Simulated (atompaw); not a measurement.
Th: PAW (atompaw) pseudisation with PBEsol, scalar-relativistic reference atom.

```
Element                 : thorium (Th)
Generator               : atompaw 4.2.0.5
Type                    : PAW
Functional              : PBEsol
Relativity              : scalar-relativistic
Frozen core             : [Xe] 4f14 5d10
Valence charge          : 12
Reference configuration : 5f0 6s2 6p6 6d2 7s1 7p1
Partial waves           : 6s (bound); 7s (bound); 6p (bound); 7p (bound); 6d (bound); 6d channel at 1.7 Ry; 5f (bound, empty); 5f channel at -0.05 Ry
Local potential         : troulliermartins scheme with l = 4 at 0 Ry, radius 2.90 bohr
Core correction         : smooth core density matched at 1.90 bohr
Augmentation charge     : sinc compensation charge, radius 2.85 bohr; PAW radius 3.00 bohr; waves and projectors: bloechl
```

Does the generator finish with these settings?

Yes, a potential is produced.

Estimate the cutoffs (Ry, on a coarse ladder) from which the occupation-weighted sum of valence levels, in a spherical-Bessel basis at the reference potential, stays within 10 and 1 mRy of its value at 400 Ry.

21 Ry and 30 Ry.

Does the potential have ghost states?

No extra level below or beside the all-electron valence levels (s, p, d, f tested).

Is the overlap operator S = 1 + Σ q|β⟩⟨β| positive definite (Bessel basis up to 400 Ry)?

Yes: its lowest eigenvalue is 0.41 (s channel).

Run time: the atompaw run behind this took 14 s of wall time on one thread (processor not recorded).
